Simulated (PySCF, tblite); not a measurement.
Isomers of C6H5N2O (doublet state), one GFN2-xTB conformer each. Single-point energies are computed at B3LYP/pcH-1 (PySCF, gas phase, no added dispersion term), electronic only. GFN2-xTB treats the open shell by occupation alone, and not every SCF solution was tested for stability.

**Question.** Rank them by B3LYP/pcH-1 energy, lowest first (kJ/mol).
A. `[H]/[N:9]=[CH:8]\[C:7]1=[CH:6][O:5][CH2:4][C:3]1[C:2]#[N:1]` (doublet state) with C6–C7–C8–N9 0°
B. `[H]/[N:9]=[CH:8]\[C:7]1[C:3]([C:2]#[N:1])=[CH:4][O:5][CH2:6]1` (doublet state) with C6–C7–C8–N9 0°

**Answer.** B (0.0), A (8.6).

Neighbours under 21 kJ/mol apart ([H]/N=C\[C]1COC=C1C#N and [H]/N=C\C1=COC[C]1C#N) can change places with a better method, another conformer or zero-point energy. GFN2-xTB itself gives, in the same order: 0.0, 5.6. Both levels put the same isomer lowest.

**Question.** What happens when harmonic zero-point energies from GFN2-xTB frequencies are added?

**Answer.** 
| SMILES | ZPE (kJ/mol) | electronic (kJ/mol) | with ZPE (kJ/mol) |
| --- | --- | --- | --- |
| [H]/N=C\[C]1COC=C1C#N | 255.5 | 0.0 | 0.0 |
| [H]/N=C\C1=COC[C]1C#N | 255.4 | 8.6 | 8.4 |

The zero-point energies span 0.1 kJ/mol. The order is unchanged.

Wall-clock times with 14 atoms in the input: PySCF (2 runs), 81 s to 2.7 min each. They ran on one thread of AMD EPYC or Arm Neoverse V1. Each time covers all that its run computed. The hosts were shared, so the times are rough.
